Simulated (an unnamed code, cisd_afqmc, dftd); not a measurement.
Species: HSiO, charge 0, doublet. HSiO (SMILES [SiH]=O, doublet).
B3LYP-D3(BJ)/def2-TZVP minimum from the unnamed code:
```
Si
O 1 1.5293
H 1 1.5278 2 117.75
```
Charge 0, spin multiplicity 2.

Quantity: enthalpy of formation at 298 K (by atomisation, with harmonic B3LYP-D3(BJ) thermal terms and the atoms' measured values of the G2/97 table; no spin-orbit terms), in kcal/mol. UHF or UKS for unpaired electrons; spin-orbit terms are left out. Correlated methods leave the cores frozen. Rows without X2C or -DK are non-relativistic. AFQMC is phaseless with a CISD trial state; ± is one standard error, without the phaseless bias. Outlying blocks are dropped, and bars are widened where a walk drifts. Over all cases where full CI ran beside it in this data, AFQMC minus full CI had a median of +0.1 mEh and passed +0.4 mEh in a tenth of the cases. CBS(X,Y): correlation extrapolated as X^-3, Hartree-Fock from the larger set (Q,5: extrapolated as (X+1)exp(-9√X)). A bracket is a step between two methods taken in the basis named. The functionals are non-relativistic, so their misses hold any scalar relativity. 'core' is core correlation in cc-pwCVTZ (1s frozen past Ne), 'X2C' scalar relativity in cc-pVTZ-DK, both at CCSD(T). Where a partner has so few electrons that a lower coupled-cluster level is exact, that level stands in.

```csv
level,program,enthalpy of formation at 298 K (kcal/mol),difference against the last row
B3LYP/def2-TZVPD,unnamed code,6.8,1.6
CAM-B3LYP-D3(BJ)/def2-TZVPD,unnamed code + dftd3,6.0,0.8
"MP2/CBS(cc-pV(Q+d)Z,cc-pV(5+d)Z)",unnamed code,-5.2,-10.4
"CCSD(T)/CBS(cc-pV(T+d)Z,cc-pV(Q+d)Z)",unnamed code,6.0,0.8
CCSDT(Q)/cc-pV(D+d)Z,unnamed code,34.4,29.2
CCSDT(Q)/cc-pV(T+d)Z,unnamed code,14.9,9.7
CCSDTQ/cc-pV(D+d)Z,unnamed code,34.7,29.5
AFQMC/CISD/cc-pV(T+d)Z,cisd_afqmc,15.7 ± 0.3,10.5
"CCSD(T)/CBS(cc-pV(Q+d)Z,cc-pV(5+d)Z) + [AFQMC/CISD - CCSD(T)]/cc-pV(T+d)Z + core + X2C",unnamed code + cisd_afqmc,5.8 ± 0.3,0.6
"CCSD(T)/CBS(cc-pV(Q+d)Z,cc-pV(5+d)Z) + [CCSDT(Q) - CCSD(T)]/cc-pV(T+d)Z + [CCSDTQ - CCSDT(Q)]/cc-pV(D+d)Z + core + X2C",unnamed code,5.2,0.0
```
